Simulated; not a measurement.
Reactions of `[AlH2][O][SiH2][AlH2]`.

Isolated molecules relaxed with PBE0-D4/def2-TZVP; ΔE leaves out vibrations. CCSD(T)/CBS is the MP2 limit (def2-TZVPP, def2-QZVPP) plus CCSD(T) − MP2 in def2-TZVPP, frozen cores. This one scheme is used for every species. Double bonds are as drawn, so ΔE can hold a change between cis and trans. For Br outer-core shells are correlated without core-valence functions, which leaves a few kJ/mol of doubt a bond. Scalar relativity is left out up to krypton. One conformer a species, not always the lowest.

```json
{"reaction": "`[AlH2][O][SiH2][AlH2]` + `FC[SiH2][SiH3]` → `F[CH]([AlH2])[SiH2][SiH3]` + `[AlH2][O][SiH3]`", "CCSD/CBS(def2) (kJ/mol)": "-1", "MP2/CBS(def2) (kJ/mol)": "-10", "CCSD(T)/CBS(def2) (kJ/mol)": "-3"}
{"reaction": "`[AlH2][O][SiH2][AlH2]` + `C/C=C/S` → `C/C=C\\[S][AlH2]` + `O[SiH2][AlH2]`", "CCSD/CBS(def2) (kJ/mol)": "51", "MP2/CBS(def2) (kJ/mol)": "37", "CCSD(T)/CBS(def2) (kJ/mol)": "44"}
{"reaction": "`[AlH2][O][SiH2][AlH2]` + `CCN` → `CC[NH][AlH2]` + `O[SiH2][AlH2]`", "CCSD/CBS(def2) (kJ/mol)": "64", "MP2/CBS(def2) (kJ/mol)": "61", "CCSD(T)/CBS(def2) (kJ/mol)": "61"}
{"reaction": "`[AlH2][O][SiH2][AlH2]` + `C[SiH2]N[SiH2]O` → `O[SiH2]N[SiH2][AlH2]` + `CO[SiH2][AlH2]`", "CCSD/CBS(def2) (kJ/mol)": "272", "MP2/CBS(def2) (kJ/mol)": "287", "CCSD(T)/CBS(def2) (kJ/mol)": "271"}
{"reaction": "`[AlH2][O][SiH2][AlH2]` + `[CH3][AlH2]` → `[CH3][AlH][SiH2][AlH2]` + `[OH][AlH2]`", "CCSD/CBS(def2) (kJ/mol)": "73", "MP2/CBS(def2) (kJ/mol)": "73", "CCSD(T)/CBS(def2) (kJ/mol)": "67"}
{"reaction": "`[AlH2][O][SiH2][AlH2]` + H–F → `F[SiH2][AlH2]` + `[OH][AlH2]`", "CCSD/CBS(def2) (kJ/mol)": "-20", "MP2/CBS(def2) (kJ/mol)": "-18", "CCSD(T)/CBS(def2) (kJ/mol)": "-20"}
{"reaction": "`[AlH2][O][SiH2][AlH2]` + `[SiH3]O[SiH2][SiH3]` → 2 `[AlH2][SiH2]O[SiH3]`", "CCSD/CBS(def2) (kJ/mol)": "63", "MP2/CBS(def2) (kJ/mol)": "67", "CCSD(T)/CBS(def2) (kJ/mol)": "65"}
{"reaction": "`[AlH2][O][SiH2][AlH2]` + `O/C=C/[SiH3]` → `O/C=[C](\\[AlH2])[SiH3]` + `[AlH2][O][SiH3]`", "CCSD/CBS(def2) (kJ/mol)": "-39", "MP2/CBS(def2) (kJ/mol)": "-54", "CCSD(T)/CBS(def2) (kJ/mol)": "-42"}
{"reaction": "`[AlH2][O][SiH2][AlH2]` + `[ZnH2]` → `[AlH2][SiH2][ZnH]` + `[OH][AlH2]`", "CCSD/CBS(def2) (kJ/mol)": "54", "MP2/CBS(def2) (kJ/mol)": "52", "CCSD(T)/CBS(def2) (kJ/mol)": "50"}
{"reaction": "`[AlH2][O][SiH2][AlH2]` + `C/C=C(\\C)Br` → `C/C=[C](\\[AlH2])Br` + `CO[SiH2][AlH2]`", "CCSD/CBS(def2) (kJ/mol)": "214", "MP2/CBS(def2) (kJ/mol)": "221", "CCSD(T)/CBS(def2) (kJ/mol)": "211"}
```

Largest T1 diagnostic: 0.016, for `[ZnH2]`.

Wall-clock times of runs on species here (2 to 14 atoms): PBE0-D4/def2-TZVPP single point (25 runs), 0.15 to 7 s each on 2 to 4 threads, plus one NVIDIA H100 GPU for one of the runs; PBE0-D4/def2-TZVP relaxation (25 runs), 0.76 s to 3.1 min each on 2 to 4 threads, plus one NVIDIA H100 GPU for one of the runs; CCSD(T)/def2-QZVPP single point (3 runs), 0.75 s to 6.2 min each on 2 threads; CCSD(T)/def2-TZVPP single point (23 runs), 0.25 s to 10 min each on 2 to 4 threads, plus one NVIDIA H100 GPU for one of the runs. They ran on various AMD EPYC, Arm Neoverse and Intel Xeon processors (where recorded). Some hosts and some GPUs were shared with other jobs. The program was a development build.
